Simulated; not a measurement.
Species: Bk. Configuration: [Rn] 5f9 7s2. Calculated with a radial shooting solver on a logarithmic mesh with Libxc functionals: scalar-relativistic Kohn-Sham, OLYP, spin-polarised, spherical densities, finite nucleus; open shells are filled with parallel spins first (spin-orbit coupling, left out, can overturn this in heavy ions); Fermi nuclear charge, rms radius 5.82 fm (estimated from 0.836 A^(1/3) + 0.57 fm).

Normalised radial functions P(r) = r R(r), r in bohr:

```
   r/bohr * 6p up, o 7s up (the largest magnitude, 0.915, reaches the edge; | marks zero, & curves that meet)
0.0006063                             &
0.0008416                             *o
 0.001159                             *o
 0.001596                             *o
 0.002216                             *o
 0.003051                             *o
 0.004236                             |&
 0.005833                             |&
 0.008097                             |o*
  0.01115                             o  *
  0.01536                             o   *
  0.02132                            o|    *
  0.02936                           o |    *
  0.04075                           o |   *
  0.05612                             &
  0.07729                        *    | o
   0.1073                      *      | o
   0.1478                           * o
   0.2051                          o  |      *
   0.2825                           o |       *
    0.389                         *   |  o
     0.54               *             |   o
   0.7436                        *  o |
    1.032                     o       |                *
    1.422                          o  |                          *
    1.973                             |      o             *
    2.718                             |         *    o
    3.743                             |  *            o
    5.195                             *          o
    7.155                             *    o
    9.932                             * o
    13.68                             &
```

6p up: eigenvalue -24.629 eV, 4 radial nodes at r = 0.0554, 0.157, 0.359, 0.803 bohr, <r> = 1.67 bohr, 90 % of the charge inside 2.42 bohr. 7s up: eigenvalue -3.650 eV, 6 radial nodes at r = 0.0139, 0.0580, 0.149, 0.325, 0.684, 1.58 bohr, <r> = 4.02 bohr, 90 % of the charge inside 6.04 bohr.

Cost: the run behind this needed 0.36 s of wall time on one thread of Arm Neoverse V2. The host was shared with other jobs, which can slow a run.
